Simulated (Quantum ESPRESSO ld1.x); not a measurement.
Results of a calculation; reference values are marked as such.
The aim is the protactinium ion Pa2+ in [Rn] 5f2 6d1. This ld1.x (Quantum ESPRESSO 7.5) run was made with `OMP_NUM_THREADS=1 ld1.x < ld1.in > ld1.out`. Can the result be used? Name any fault.

```
 &input
    zed=91.0,
    iswitch=1,
    rel=1,
    lsd=1,
    dft='PW',
    config='[Rn] 5f2 6d1 7s3',
    prefix='ld1',
    max_out_wfc=37,
    file_charge='ld1.rho',
 /
```

Output (excerpt):

```
     Program LD1 v.7.5 starts

 %%%%%%%%%%%%%%%%%%%%%%%%%%%%%%%%%%%%%%%%%%%%%%%%%%%%%%%%%%%%%%%%%%%%%%%%%%%%%%
     Error in routine el_config (18):
     wrong occupancy:3
 %%%%%%%%%%%%%%%%%%%%%%%%%%%%%%%%%%%%%%%%%%%%%%%%%%%%%%%%%%%%%%%%%%%%%%%%%%%%%%

     stopping ...
```

Answer. No (refused). The line at issue: config='[Rn] 5f2 6d1 7s3'. The program stops in el_config with "wrong occupancy:3": an s shell holds at most 2 electrons. The sound input gives -27191.595 hartree.
